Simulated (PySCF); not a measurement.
Isomers of C5H9FO2Si, mass 148.036 u with the commonest isotopes. Method: PBE0/pcSseg-1 in PySCF (dipole) on a GFN2-xTB geometry, gas phase. One conformer each, none proved a minimum here; rigid rotors.

Question: Order these by rotational constant A, largest first.
A. `[CH3:1]/[C:2](=[CH:3]/[CH:4]=[O:5])[O:6][SiH2:7][CH2:8][F:9]` with C2–C3–C4–O5 180°, C1–C2–O6–Si7 -3°, C2–O6–Si7–C8 178°, O6–Si7–C8–F9 179°
B. `[F:1][C@H:2]1[CH:3]=[C:4]([O:5][SiH3:6])[CH2:7][O:8][CH2:9]1` with C3–C4–O5–Si6 164°, F1–C2–C3–C4 138°, C3–C4–C7–O8 12°, C4–C7–O8–C9 -45°, C7–O8–C9–C2 65°
C. `[CH2:1]=[C:2]([CH3:3])[SiH2:4][C@H:5]([F:6])[C:7](=[O:8])[OH:9]` with C1–C2–Si4–C5 -17°, C2–Si4–C5–F6 -163°, Si4–C5–C7–O8 -87°, C5–C7–O9–H -179°
D. `[CH3:1][C:2](=[O:3])[CH2:4][SiH2:5][O:6]/[CH:7]=[CH:8]/[F:9]` with C1–C2–C4–Si5 -100°, C2–C4–Si5–O6 173°, C4–Si5–O6–C7 -179°, Si5–O6–C7–C8 0°
E. `[O:1]=[CH:2]/[CH:3]=[C:4](\[CH2:5][CH2:6][F:7])[SiH2:8][OH:9]` with O1–C2–C3–C4 171°, C3–C4–C5–C6 -82°, C4–C5–C6–F7 -67°, C3–C4–Si8–O9 101°, C4–Si8–O9–H 41°
F. `[CH2:1]=[C:2]1[C@@H:3]([CH2:4][OH:5])[C@@H:6]1[O:7][SiH2:8][F:9]` with C2–C3–C4–O5 155°, C3–C4–O5–H -52°, C3–C6–O7–Si8 -53°, C6–O7–Si8–F9 63°
G. `[O:1]=[C:2]1[CH2:3][O:4][C@@H:5]([CH2:6][CH2:7][F:8])[SiH2:9]1` with O4–C5–C6–C7 -179°, C5–C6–C7–F8 -62°, O1–C2–C3–O4 165°, C2–C3–O4–C5 43°, C3–O4–C5–C6 -170°, O4–C5–Si9–C2 29°

Answer: D (4797 MHz), B (2980 MHz), G (2832 MHz), C (2209 MHz), A (2141 MHz), F (1880 MHz), E (1682 MHz).

Question: Order these by out-of-plane moment Σ m c² = (Ia + Ib − Ic)/2, smallest first.
A. `[CH2:1]=[C:2]([CH3:3])[SiH2:4][C@H:5]([F:6])[C:7](=[O:8])[OH:9]` with C1–C2–Si4–C5 -17°, C2–Si4–C5–F6 -163°, Si4–C5–C7–O8 -87°, C5–C7–O9–H -179°
B. `[CH2:1]=[C:2]1[C@@H:3]([O:4][CH3:5])[C@@H:6]1[O:7][SiH2:8][F:9]` with C2–C3–O4–C5 152°, C3–C6–O7–Si8 -49°, C6–O7–Si8–F9 63°
C. `[O:1]=[CH:2]/[CH:3]=[C:4](\[CH2:5][CH2:6][F:7])[SiH2:8][OH:9]` with O1–C2–C3–C4 171°, C3–C4–C5–C6 -82°, C4–C5–C6–F7 -67°, C3–C4–Si8–O9 101°, C4–Si8–O9–H 41°
D. `[CH3:1]/[C:2](=[CH:3]/[CH:4]=[O:5])[O:6][SiH2:7][CH2:8][F:9]` with C2–C3–C4–O5 180°, C1–C2–O6–Si7 -3°, C2–O6–Si7–C8 178°, O6–Si7–C8–F9 179°
E. `[CH3:1][C:2](=[O:3])[CH2:4][SiH2:5][O:6]/[CH:7]=[CH:8]/[F:9]` with C1–C2–C4–Si5 -100°, C2–C4–Si5–O6 173°, C4–Si5–O6–C7 -179°, Si5–O6–C7–C8 0°
F. `[O:1]=[C:2]1[CH2:3][O:4][C@@H:5]([CH2:6][CH2:7][F:8])[SiH2:9]1` with O4–C5–C6–C7 -179°, C5–C6–C7–F8 -62°, O1–C2–C3–O4 165°, C2–C3–O4–C5 43°, C3–O4–C5–C6 -170°, O4–C5–Si9–C2 29°
G. `[CH3:1][O:2][Si@H:3]1[CH2:4][C:5]([CH2:6][OH:7])=[C:8]1[F:9]` with C1–O2–Si3–C4 -174°, C4–C5–C6–O7 -158°, C5–C6–O7–H -42°
H. `[CH2:1]=[C:2]1[C@@H:3]([CH2:4][OH:5])[C@@H:6]1[O:7][SiH2:8][F:9]` with C2–C3–C4–O5 155°, C3–C4–O5–H -52°, C3–C6–O7–Si8 -53°, C6–O7–Si8–F9 63°
I. `[F:1][C@H:2]1[CH:3]=[C:4]([O:5][SiH3:6])[CH2:7][O:8][CH2:9]1` with C3–C4–O5–Si6 164°, F1–C2–C3–C4 138°, C3–C4–C7–O8 12°, C4–C7–O8–C9 -45°, C7–O8–C9–C2 65°

Answer: D (6.23 u·Å²), F (14.75 u·Å²), I (19.70 u·Å²), G (29.86 u·Å²), E (47.03 u·Å²), A (47.52 u·Å²), C (56.87 u·Å²), B (70.00 u·Å²), H (71.77 u·Å²).

Question: Order these by rotational constant B, smallest first.
A. `[CH3:1]/[C:2](=[CH:3]/[CH:4]=[O:5])[O:6][SiH2:7][CH2:8][F:9]` with C2–C3–C4–O5 180°, C1–C2–O6–Si7 -3°, C2–O6–Si7–C8 178°, O6–Si7–C8–F9 179°
B. `[CH2:1]=[C:2]1[C@@H:3]([CH2:4][OH:5])[C@@H:6]1[O:7][SiH2:8][F:9]` with C2–C3–C4–O5 155°, C3–C4–O5–H -52°, C3–C6–O7–Si8 -53°, C6–O7–Si8–F9 63°
C. `[CH3:1][C:2](=[O:3])[CH2:4][SiH2:5][O:6]/[CH:7]=[CH:8]/[F:9]` with C1–C2–C4–Si5 -100°, C2–C4–Si5–O6 173°, C4–Si5–O6–C7 -179°, Si5–O6–C7–C8 0°
D. `[F:1][C@H:2]1[CH:3]=[C:4]([O:5][SiH3:6])[CH2:7][O:8][CH2:9]1` with C3–C4–O5–Si6 164°, F1–C2–C3–C4 138°, C3–C4–C7–O8 12°, C4–C7–O8–C9 -45°, C7–O8–C9–C2 65°
E. `[O:1]=[CH:2]/[CH:3]=[C:4](\[CH2:5][CH2:6][F:7])[SiH2:8][OH:9]` with O1–C2–C3–C4 171°, C3–C4–C5–C6 -82°, C4–C5–C6–F7 -67°, C3–C4–Si8–O9 101°, C4–Si8–O9–H 41°

Answer: C (449.3 MHz), A (627.5 MHz), D (749.1 MHz), B (863.5 MHz), E (885.7 MHz).

| SMILES | point group | Ia (u·Å²) | Ib (u·Å²) | Ic (u·Å²) | κ | μa (D) | μb (D) | μc (D) |
| --- | --- | --- | --- | --- | --- | --- | --- | --- |
| O=C/C=C(\CCF)[SiH2]O | C1 | 300.38 | 570.59 | 757.23 | -0.57 | 1.22 | 2.54 | 2.46 |
| CC(=O)C[SiH2]O/C=C/F | C1 | 105.36 | 1124.82 | 1136.12 | -1.00 | 0.35 | 2.10 | 0.91 |
| F[C@H]1C=C(O[SiH3])COC1 | C1 | 169.59 | 674.63 | 804.81 | -0.90 | 2.08 | 1.05 | 0.21 |
| O=C1CO[C@@H](CCF)[SiH2]1 | C1 | 178.48 | 578.01 | 727.00 | -0.83 | 2.90 | 1.80 | 0.99 |
| CO[Si@H]1CC(CO)=C1F | C1 | 168.84 | 685.27 | 794.39 | -0.91 | 3.27 | 0.54 | 0.31 |
| C=C1[C@@H](CO)[C@@H]1O[SiH2]F | C1 | 268.79 | 585.29 | 710.54 | -0.74 | 0.53 | 2.28 | 1.30 |
| C/C(=C/C=O)O[SiH2]CF | near Cs | 236.09 | 805.37 | 1029.00 | -0.83 | 2.09 | 3.75 | 0.08 |
| C=C1[C@@H](OC)[C@@H]1O[SiH2]F | C1 | 266.06 | 561.11 | 687.17 | -0.72 | 0.12 | 0.59 | 0.75 |
| C=C(C)[SiH2][C@H](F)C(=O)O | C1 | 228.74 | 586.89 | 720.58 | -0.79 | 1.24 | 0.17 | 0.71 |

Run times: 9 timed runs behind this (PBE0/pcSseg-1 NMR shielding; inputs of 18 atoms) took 34 to 79 s of wall time each (median 45 s), on one thread of various Arm Neoverse processors. The hosts were shared with other jobs, which can slow a run.
